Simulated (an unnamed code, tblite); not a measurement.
Two members of one family (Tetrapyrazinoporphyrazine complexes), computed with the unnamed code in the gas phase. The two geometries come from different levels. HOMO and LUMO are taken over both spins. Binding counts from free atoms in the multiplicity of their measured ground term, without zero-point energy. Singlets are spin-restricted. Names give formal oxidation states. The structures are stationary points that may keep the symmetry of their start. Remarks come from the PBE and PBE0 runs and from stability tests at other levels; not every state was tested.

First: Co tetrapyrazinoporphyrazine (doublet, charge 0, PBE-D4/def2-SVP geometry).

```
atom    x (Å)    y (Å)    z (Å)
  C1  -2.0408  -3.7443  -4.8066
  C2  -1.2825  -2.8523  -5.6136
  N3  -0.5993  -1.8108  -5.1183
  C4  -0.7067  -1.7002  -3.7870
  C5  -1.4581  -2.5841  -2.9874
  N6  -2.1442  -3.6267  -3.4762
  C7  -1.3169  -2.1224  -1.6078
  N8  -1.8977  -2.7327  -0.5948
  C9  -1.7595  -2.3041   0.6436
 N10  -1.0318  -1.2097   1.0947
 C11  -1.1763  -1.1443   2.4752
 N12  -0.6565  -0.2623   3.3046
 C13   0.1115   0.7202   2.8788
 N14   0.4978   1.0003   1.5746
 C15   1.3101   2.1272   1.6062
 N16   1.8949   2.7346   0.5937
 C17   1.7582   2.3048  -0.6444
 N18   1.0276   1.2132  -1.0952
 C19   1.1737   1.1466  -2.4754
 N20   0.6507   0.2670  -3.3052
 C21  -0.1200  -0.7143  -2.8806
 N22  -0.5052  -0.9944  -1.5755
 C23   2.0330   2.2396  -2.9294
 N24   2.4370   2.5535  -4.1675
 C25   3.2298   3.6338  -4.2019
 C26   3.6019   4.3671  -3.0417
 N27   3.1926   4.0470  -1.8066
 C28   2.4001   2.9673  -1.7800
 C29   1.4507   2.5900   2.9865
 N30   2.1371   3.6314   3.4760
 C31   2.0361   3.7472   4.8067
 C32   1.2767   2.8552   5.6128
 N33   0.5917   1.8161   5.1166
 C34   0.6974   1.7067   3.7851
 C35  -2.0292  -2.2419   2.9301
 N36  -2.4299  -2.5581   4.1686
 C37  -3.2170  -3.6425   4.2038
 C38  -3.5867  -4.3775   3.0440
 N39  -3.1826  -4.0545   1.8074
 C40  -2.3955  -2.9702   1.7809
 H41  -2.5813  -4.5827  -5.2803
 H42  -1.2389  -3.0066  -6.7064
 H43   3.6033   3.9520  -5.1912
 H44   4.2596   5.2483  -3.1408
 H45   2.5777   4.5839   5.2812
 H46   1.2355   3.0078   6.7060
 H47  -3.5857  -3.9642   5.1938
 H48  -4.2396  -5.2622   3.1438
Co49  -0.0028   0.0024  -0.0010
```

```
            level  HOMO (eV)  LUMO (eV)  gap (eV)  binding per atom (eV)
  PBE-D4/def2-SVP      -5.74      -5.08      0.67                   6.07
 PBE-D4/def2-TZVP      -5.77      -5.25      0.52                   5.93
 B97M-V/def2-TZVP      -5.68      -3.98      1.69                   5.56
 PBE0-D4/def2-SVP      -6.23      -3.61      2.62                   5.80
PBE0-D4/def2-TZVP      -6.18      -3.60      2.58                   5.68
```

Metal–donor distances: 4 × N 1.93 Å. The relaxed quartet lies at 1.28 eV (PBE0-D4/def2-TZVP) to 1.45 eV (PBE-D4/def2-TZVP) from the doublet.

Second: Ni tetrapyrazinoporphyrazine (singlet, charge 0, r2SCAN-D4/def2-SVP geometry).

| atom | x (Å) | y (Å) | z (Å) |
| --- | --- | --- | --- |
| C1 | 3.1873 | 5.1006 | 2.1533 |
| C2 | 3.1264 | 4.4187 | 3.3939 |
| N3 | 2.5408 | 3.2305 | 3.5477 |
| C4 | 2.0205 | 2.7556 | 2.4154 |
| C5 | 2.0807 | 3.4299 | 1.1888 |
| N6 | 2.6645 | 4.6170 | 1.0252 |
| C7 | 1.4042 | 2.5819 | 0.2166 |
| N8 | 1.2855 | 2.9257 | -1.0423 |
| C9 | 0.6723 | 2.1490 | -1.9016 |
| N10 | 0.0796 | 0.9208 | -1.6709 |
| C11 | -0.4408 | 0.4806 | -2.8743 |
| N12 | -1.0864 | -0.6339 | -3.1168 |
| C13 | -1.3157 | -1.5041 | -2.1656 |
| N14 | -0.9534 | -1.4286 | -0.8329 |
| C15 | -1.4088 | -2.5791 | -0.2151 |
| N16 | -1.2840 | -2.9261 | 1.0423 |
| C17 | -0.6691 | -2.1502 | 1.9012 |
| N18 | -0.0816 | -0.9193 | 1.6717 |
| C19 | 0.4396 | -0.4796 | 2.8749 |
| N20 | 1.0817 | 0.6362 | 3.1191 |
| C21 | 1.3085 | 1.5083 | 2.1676 |
| N22 | 0.9487 | 1.4314 | 0.8344 |
| C23 | 0.1772 | -1.4649 | 3.9156 |
| N24 | 0.5012 | -1.4467 | 5.2092 |
| C25 | 0.0926 | -2.5338 | 5.8640 |
| C26 | -0.6116 | -3.5960 | 5.2445 |
| N27 | -0.9306 | -3.6063 | 3.9497 |
| C28 | -0.5190 | -2.5151 | 3.3030 |
| C29 | -2.0888 | -3.4252 | -1.1865 |
| N30 | -2.6722 | -4.6135 | -1.0236 |
| C31 | -3.1980 | -5.0946 | -2.1504 |
| C32 | -3.1397 | -4.4113 | -3.3904 |
| N33 | -2.5532 | -3.2236 | -3.5443 |
| C34 | -2.0312 | -2.7496 | -2.4125 |
| C35 | -0.1728 | 1.4620 | -3.9168 |
| N36 | -0.4925 | 1.4410 | -5.2107 |
| C37 | -0.0778 | 2.5254 | -5.8678 |
| C38 | 0.6290 | 3.5867 | -5.2498 |
| N39 | 0.9454 | 3.5984 | -3.9543 |
| C40 | 0.5270 | 2.5108 | -3.3059 |
| H41 | 3.6843 | 6.0765 | 2.0947 |
| H42 | 3.5781 | 4.8712 | 4.2847 |
| H43 | 0.3250 | -2.5879 | 6.9345 |
| H44 | -0.9180 | -4.4642 | 5.8416 |
| H45 | -3.6963 | -6.0703 | -2.0929 |
| H46 | -3.5922 | -4.8634 | -4.2809 |
| H47 | -0.3068 | 2.5777 | -6.9391 |
| H48 | 0.9418 | 4.4500 | -5.8481 |
| Ni49 | -0.0014 | 0.0012 | 0.0001 |

Question: Estimate the same table for the second.

Answer: 
| level | HOMO (eV) | LUMO (eV) | gap (eV) | binding per atom (eV) |
| --- | --- | --- | --- | --- |
| PBE-D4/def2-SVP | -5.76 | -4.06 | 1.70 | 6.08 |
| PBE-D4/def2-TZVP | -5.78 | -4.12 | 1.66 | 5.94 |
| B97M-V/def2-TZVP | -5.69 | -3.98 | 1.71 | 5.56 |
| PBE0-D4/def2-SVP | -6.25 | -3.60 | 2.65 | 5.80 |
| PBE0-D4/def2-TZVP | -6.19 | -3.59 | 2.60 | 5.68 |

Metal–donor distances: 4 × N 1.91 Å. The relaxed triplet lies at 1.26 eV (PBE0-D4/def2-TZVP) to 1.56 eV (LDA (SPW92)/def2-TZVP) from the singlet. Remarks: restricted SCF unstable in HF, spin-contaminated (⟨S²⟩ up to 2.15) (triplet).

Timing: 46 timed runs behind this (inputs of 49 atoms) needed 1 to 4 threads of AMD EPYC 7R13, plus one NVIDIA H100 GPU for 34 of the runs. Of these: PBE-D4/def2-SVP single point in the unnamed code (2 runs), 9 to 13 s each on one NVIDIA H100 GPU, with 4 threads; PBE0-D4/def2-SVP single point in the unnamed code (2 runs), 13 s each on one NVIDIA H100 GPU, with 4 threads; PBE-D4/def2-TZVP single point in the unnamed code (6 runs), 18 to 39 s each on one NVIDIA H100 GPU, with 4 threads; PBE-D4/def2-SVP relaxation in the unnamed code, 31 s on one NVIDIA H100 GPU, with 4 threads; PBE0-D4/def2-TZVP single point in the unnamed code (6 runs), 18 to 70 s each on one NVIDIA H100 GPU, with 4 threads; r2SCAN-D4/def2-SVP relaxation in the unnamed code, 80 s on one NVIDIA H100 GPU, with 4 threads. Each time covers all that its run computed. The hosts and some GPUs were shared with other jobs. The unnamed code was a development build.
